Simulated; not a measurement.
C$_{7}$H$_{7}$NO$_{2}$ (`Cc1cccc([N+](=O)[O-])c1`) from Hartree–Fock to CCSD(T)

```xyz
17

C    -0.6419   -2.0840   -1.2927
C    -0.4417   -0.8863   -0.4163
C    -1.4037   -0.5117    0.5194
C    -1.2390    0.6116    1.3158
C    -0.1018    1.3915    1.1980
C     0.8496    1.0107    0.2698
N     2.0664    1.8190    0.1324
O     2.1726    2.7962    0.8412
O     2.8899    1.4608   -0.6817
C     0.7015   -0.1061   -0.5320
H    -1.2309   -2.8512   -0.7875
H     0.3116   -2.5227   -1.5896
H    -1.1762   -1.8093   -2.2072
H    -2.2991   -1.1151    0.6268
H    -2.0017    0.8796    2.0370
H     0.0608    2.2715    1.8042
H     1.4836   -0.3546   -1.2376
```

Total charge 0; spin multiplicity 1. All single points use the PBE0-D4/def2-TZVP geometry. It is one conformer, not always the lowest. Frozen core, restricted reference. CBS rows extrapolate triple and quadruple zeta; past MP2 they add the triple-zeta difference.

```json
{"basis": "def2-SVP", "HF (Eh)": "-472.84972", "MP2 corr.": "-1.46377"}
{"basis": "def2-TZVPP", "HF (Eh)": "-473.39466", "MP2 corr.": "-1.79152"}
{"basis": "def2-QZVPP", "HF (Eh)": "-473.41508", "MP2 corr.": "-1.91312"}
```

Task: Estimate the CCSD correlation energy and the (T) correction in each basis where they were run (hartree).

Result: 
```
     basis  CCSD corr.       (T)
  def2-SVP    -1.50045  -0.06524
def2-TZVPP    -1.80294  -0.09574
 CBS(def2)    -2.01461     as TZ
```

Wall times of runs on this molecule (17 atoms): PBE0-D4/def2-QZVPP single point, 3.5 s; CCSD(T)/def2-SVP single point, 4 s; PBE0-D4/def2-TZVPP single point, 4.5 s; MP2/def2-QZVPP single point, 9 s; PBE0-D4/def2-TZVP relaxation, 35 s; CCSD(T)/def2-TZVPP single point, 35 s. They ran on one NVIDIA H100 GPU, with 2 threads of AMD EPYC 7R13. The hosts and some GPUs were shared, so the times are rough. The program was a development build.
